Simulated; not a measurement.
Values are calculated unless marked as measured or tabulated.
The radium ion Ra+, 87 electrons, occupied as [Rn] 7p1 (not the ground configuration).

Level of theory: scalar-relativistic Kohn-Sham, PBE, spin-polarised, spherical densities, finite nucleus; open shells are filled with parallel spins first (spin-orbit coupling, left out, can overturn this in heavy ions); Fermi nuclear charge, rms radius 5.7211 fm (a radial shooting solver on a logarithmic mesh with Libxc functionals).

Energy parts (hartree):
total: -24962.6417
kinetic: 28827.3973
electron-nucleus: -62732.9996
Hartree: 9378.9028
exchange-correlation: -435.9422

Orbitals (lengths in bohr, moments of r in powers of bohr):
\begin{tabular}{lrrrr}
orbital & occ. & eigenvalue (hartree) & <r^2> & <1/r> \\ \hline
1s up & 1 & -3826.603 & 0.0002963 & 113.5 \\
1s down & 1 & -3826.603 & 0.0002963 & 113.5 \\
2s up & 1 & -703.5423 & 0.004453 & 26.72 \\
2s down & 1 & -703.5422 & 0.004453 & 26.72 \\
2p up & 3 & -593.1700 & 0.003896 & 22.83 \\
2p down & 3 & -593.1699 & 0.003896 & 22.83 \\
3s up & 1 & -174.7225 & 0.02853 & 9.882 \\
3s down & 1 & -174.7224 & 0.02853 & 9.882 \\
3p up & 3 & -143.6968 & 0.03012 & 8.773 \\
3p down & 3 & -143.6967 & 0.03012 & 8.773 \\
3d up & 5 & -114.8401 & 0.02502 & 8.180 \\
3d down & 5 & -114.8400 & 0.02502 & 8.180 \\
4s up & 1 & -43.06009 & 0.1334 & 4.293 \\
4s down & 1 & -43.05997 & 0.1334 & 4.293 \\
4p up & 3 & -32.90287 & 0.1543 & 3.815 \\
4p down & 3 & -32.90275 & 0.1543 & 3.815 \\
4d up & 5 & -22.02827 & 0.1700 & 3.443 \\
4d down & 5 & -22.02813 & 0.1700 & 3.443 \\
4f up & 7 & -10.27519 & 0.1772 & 3.087 \\
4f down & 7 & -10.27504 & 0.1772 & 3.087 \\
5s up & 1 & -9.15838 & 0.5986 & 1.891 \\
5s down & 1 & -9.15807 & 0.5986 & 1.891 \\
5p up & 3 & -6.12544 & 0.7651 & 1.634 \\
5p down & 3 & -6.12514 & 0.7650 & 1.634 \\
5d up & 5 & -2.80194 & 1.129 & 1.322 \\
5d down & 5 & -2.80144 & 1.129 & 1.322 \\
6s up & 1 & -1.54010 & 3.124 & 0.7797 \\
6s down & 1 & -1.53827 & 3.121 & 0.7800 \\
6p up & 3 & -0.86196 & 4.829 & 0.6179 \\
6p down & 3 & -0.85927 & 4.810 & 0.6188 \\
7p up & 1 & -0.20558 & 34.69 & 0.2191 \\
\end{tabular}

The highest occupied level is 7p up at -5.594 eV. The spin density at the nucleus is -0.6916 e/bohr^3 (1s -0.0871, 2s 0.0277, 3s 0.0311, 4s 0.0175, 5s 0.0616, 6s -0.7424). Summed over all electrons, <r^2> = 92.82 bohr^2, which gives a Langevin (diamagnetic) susceptibility term of -73.5 x 10^-6 cm^3/mol. The density falls to 0.001 e/bohr^3 at r = 4.74 bohr. Spin moment in Bohr magnetons: 1. The electron density at the nucleus is 4.848e+06 e/bohr^3 (large components only).

Cost: the calculation behind this took 0.25 s (wall time) on one thread (processor not recorded).
